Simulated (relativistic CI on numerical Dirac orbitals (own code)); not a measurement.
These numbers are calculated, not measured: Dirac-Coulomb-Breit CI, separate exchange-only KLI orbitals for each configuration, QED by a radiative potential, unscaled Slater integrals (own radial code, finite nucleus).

CI space (outside the closed core [Ne]): 3s²3p⁶3d, 3s²3p⁵3d², 3s3p⁶3d², 3s²3p⁶4s, 3s²3p⁶4p, 3s²3p⁶4d, 3s²3p⁵3d4s, 3s²3p⁶4f, 3s²3p⁵3d4p, 3s²3p⁵3d4d, 3s²3p⁵3d4f, 3s3p⁶3d4s, 3s²3p⁶5s, 3s3p⁶3d4p, 3p⁶3d²4p, 3s²3p⁶5p, 3s²3p⁶5d, 3s3p⁶3d4d, 3s²3p⁶5f, 3s²3p⁶5g, 3s3p⁶3d4f, 3p⁶3d³, 3p⁵3d⁴, 3p⁵3d³4s, 3p⁶3d²4s, 3p⁵3d²4s², 3p⁶3d²4d, 3p⁵3d³4d, 3p⁵3d²4s4d. Double excitations out of closed p, d and f shells are left out; levels of such configurations are missing from the list, as are those of other unlisted configurations, and high levels can miss mixing partners. These lack a partner that the ground configuration has and come out too high: 3s²3p⁵3d4p, 3s²3p⁵3d4f.

At this charge energies of transitions that change n are usually good to better than 1 %, and those within a shell (Δn = 0) to a few per cent.

Outline of the computed level scheme of Cm LXXVIII. Lowest level of each configuration: 3s²3p⁶3d ²D3/2 at 0.00 eV; 3s²3p⁵3d² ⁴D°3/2 at 358.94 eV; 3s3p⁶3d² ⁴F3/2 at 1954.23 eV.

Some strong electric-dipole decays among the lowest 45 levels: 3s²3p⁵3d² ²D°3/2 → 3s²3p⁶3d ²D3/2 (5.0e+13 s⁻¹); 3s3p⁶3d² ⁴P1/2 → 3s²3p⁵3d² ²P°3/2 (4.7e+13 s⁻¹); 3s3p⁶3d² ⁴F5/2 → 3s²3p⁵3d² ²G°7/2 (3.4e+13 s⁻¹); 3s²3p⁵3d² ²P°3/2 → 3s²3p⁶3d ²D5/2 (3.3e+13 s⁻¹); 3s²3p⁵3d² ²D°5/2 → 3s²3p⁶3d ²D5/2 (3.2e+13 s⁻¹); 3s²3p⁵3d² ²F°7/2 → 3s²3p⁶3d ²D5/2 (3.0e+13 s⁻¹); 3s²3p⁵3d² ²P°1/2 → 3s²3p⁶3d ²D3/2 (2.5e+13 s⁻¹); 3s3p⁶3d² ⁴F3/2 → 3s²3p⁵3d² ⁴D°3/2 (1.9e+13 s⁻¹).

LS names give the leading component of a level, which can be under half, so a name can repeat, a term be missing and a line seem to break the LS rules.

Cost: the run behind this took 3.1 s of wall time on one thread of Intel Xeon Platinum 8488C (Sapphire Rapids). The host was shared with other jobs.
